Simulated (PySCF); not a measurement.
Here is a job for PySCF.
```python
from pyscf import gto, scf, mp

mol = gto.Mole()
mol.atom = '''
    C    -0.001293   -0.002752    0.320815
    C     0.004760   -0.750843   -0.937433
    C     0.002744    0.766812   -0.924425
    C    -0.006562   -0.013963    1.627915
    H    -0.897060   -1.263299   -1.242085
    H     0.910337   -1.260961   -1.234780
    H     0.906956    1.284356   -1.212962
    H    -0.900441    1.282018   -1.220268
    H    -0.007627   -0.936362    2.186569
    H    -0.010064    0.898719    2.202298
'''
mol.basis = 'aug-pcseg-1'
mol.charge = 0
mol.spin = 0
mol.verbose = 4
mol.build()

mf = scf.RHF(mol)
mf.kernel()

pt = mp.MP2(mf, frozen=4)
pt.kernel()
print('E(MP2) = %.10f' % pt.e_tot)
```

Question: Give the SCF-reference Mulliken (on the basis functions themselves) charges in atom order at the level MP2/aug-pcseg-1 in PySCF.

Answer: C1 -0.23, C2 -0.40, C3 -0.40, C4 -0.33, H5 0.22, H6 0.22, H7 0.22, H8 0.22, H9 0.24, H10 0.24

Question: What SCF-reference dipole moment does MP2/aug-pcseg-1 give?

Answer: 0.47 D

Question: Give the nuclear repulsion energy at the level MP2/aug-pcseg-1.

Answer: 110.0010 Eh

Question: Estimate the SCF-reference HOMO energy that MP2/aug-pcseg-1 returns for this input.

Answer: -9.92 eV

Question: Estimate the SCF-reference HOMO-LUMO gap that MP2/aug-pcseg-1 returns for this input.

Answer: 10.82 eV

Question: What is the computed MP2 correlation energy (MP2/aug-pcseg-1)?

Answer: -0.5583 Eh
